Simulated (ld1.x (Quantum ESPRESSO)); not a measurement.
## neptunium: TM semilocal pseudisation with Wu–Cohen, scalar-relativistic reference atom.

ld1.x (Quantum ESPRESSO) 7.5 input, shortened:

```
&input
   title='Np', zed=93., rel=1, dft='WC', iswitch=3,
   config='[Rn] 5f4 6d1 7s2 7p0'
 /
 &inputp
   pseudotype=1, tm=.true., lloc=0,
   nlcc=.false.
 /
4
7P  2  1   0.00   0.00  4.20  4.20  0.0
6D  3  2   1.00   0.00  3.15  3.15  0.0
5F  4  3   4.00   0.00  1.15  1.15  0.0
7S  1  0   2.00   0.00  2.95  2.95  0.0
 &test
   configts(1)='5f4 6d1 7s2 7p0'
 /
```

All-electron outer shells of the reference configuration (Wu–Cohen, scalar-relativistic, ld1.x):

```tsv
shell	level (eV)	outermost node (bohr)	outermost maximum (bohr)
6s	-49.98	0.76	1.32
6p	-23.99	0.87	1.58
7s	-4.34	1.71	3.42
5f	-4.26	0.43	1.02
6d	-2.29	1.05	2.35
7p	-1.09	2.17	4.79
```

Problem. Estimate the cutoffs (Ry, on a coarse ladder) from which the occupation-weighted sum of valence levels, in a spherical-Bessel basis at the reference potential, stays within 10 and 1 mRy of its value at 400 Ry.

Solution. 140 Ry and 160 Ry.

Problem. Which valence shell sets the plane-wave cutoff?

Solution. 5f: its level needs 160 Ry to come within 1 mRy, against 12 Ry for 6d.

Problem. Tests: 5f4 6d1 7s1 7p0; 5f4 6d1 7s0 7p0; 5f4 6d0 7s0 7p0; 5f3 6d2 7s1 7p0; 5f4 6d1 7s0 7p2; 5f5 6d0 7s2 7p0; 5f3 6d2 7s2 7p0. Which has the largest error in its energy relative to the reference configuration, and how large is it?

Solution. 5f4 6d0 7s0 7p0, with +331 meV (all-electron minus pseudo) on +37.36 eV.

Time and hardware: the calculation behind this took 2.4 s of wall time on one thread (processor not recorded).
